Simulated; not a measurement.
Q: Valence configurations of the americium ion Am2+ (all share [Rn]). Method: scalar-relativistic Kohn-Sham, BLYP, spin-polarised, spherical densities, finite nucleus; open shells are filled with parallel spins first (spin-orbit coupling, left out, can overturn this in heavy ions); Fermi nuclear charge, rms radius 5.9048 fm; computed with a radial shooting solver on a logarithmic mesh with Libxc functionals. Order these by energy: 5f6 7p1; 5f6.5 7s0.5; 5f6 7s0.5 7p0.5; 5f5.5 6d0.5 7s1; 5f7; 5f6 7s1; 5f4 6d2 7p1; 5f5 6d2; 5f6 6d1; 5f5 6d1 7s1.

A: From the lowest, in eV above it: 5f7 0.000; 5f6.5 7s0.5 1.400; 5f6 7s1 3.660; 5f6 6d1 4.645; 5f6 7s0.5 7p0.5 6.454; 5f5.5 6d0.5 7s1 7.119; 5f6 7p1 9.251; 5f5 6d1 7s1 11.201; 5f5 6d2 11.620; 5f4 6d2 7p1 27.606. NIST lists [Rn] 5f7 as the ground configuration; this level of theory agrees among the configurations tried. The energies are those of spherical high-spin densities, not of single terms.

Timing: 10 timed runs behind this needed 0.36 to 0.47 s of wall time each (median 0.37 s), on one thread (processor not recorded).
